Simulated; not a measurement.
Values are calculated unless marked as measured or tabulated.
Neutral berkelium inside a hard spherical wall (all orbitals vanish at R), configuration held at [Rn] 5f9 7s2 and not refilled when levels cross. Level of theory: scalar-relativistic Kohn-Sham, LDA (Slater exchange, Perdew-Wang correlation), spin-polarised, spherical densities, finite nucleus; open shells are filled with parallel spins first (spin-orbit coupling, left out, can overturn this in heavy ions); Fermi nuclear charge, rms radius 5.82 fm (estimated from 0.836 A^(1/3) + 0.57 fm) (a radial shooting solver on a logarithmic mesh with Libxc functionals). Eigenvalues in eV for spin up, with the zero of energy where the potential of the charges vanishes at infinity; a dash marks a level that is unbound or too diffuse for the functional's potential to be trusted. A positive occupied level is held by the wall or, in an anion where self-interaction has pushed it up, behind a barrier. The pressure on the wall is -dE/dV.

R (bohr)	E (hartree)	kinetic (hartree)	e(6s)	e(6p)	e(5f)	e(7s)	e(6d, empty)	e(7p, empty)	pressure (GPa)
free	-32032.7225	38508.900	-55.554	-24.703	-4.793	-4.245	-1.288	-0.990	0
20	-32032.7225	38508.900	-55.554	-24.703	-4.793	-4.245	-1.288	-0.989	< 0.0001
12	-32032.7223	38508.903	-55.533	-24.682	-4.773	-4.228	-1.261	-0.876	0.00380
8	-32032.7093	38509.006	-55.032	-24.190	-4.279	-3.760	-0.729	0.330	0.476
6	-32032.6271	38509.454	-53.597	-22.815	-2.855	-1.924	0.894	3.934	6.25
4	-32031.8400	38513.004	-47.906	-17.554	3.075	9.741	8.492	22.991	167
3.5	-32030.9639	38516.860	-43.844	-13.613	7.559	20.159	14.462	38.160	492
3	-32028.8671	38525.732	-36.494	-5.835	15.933	41.489	26.106	66.968	1680
2	-32005.5597	38611.852	14.342	57.660	68.543	206.91	115.67	265.89	36400

Time and hardware: 9 timed runs behind this needed 0.22 to 0.28 s of wall time each (median 0.25 s), on one thread (processor not recorded).
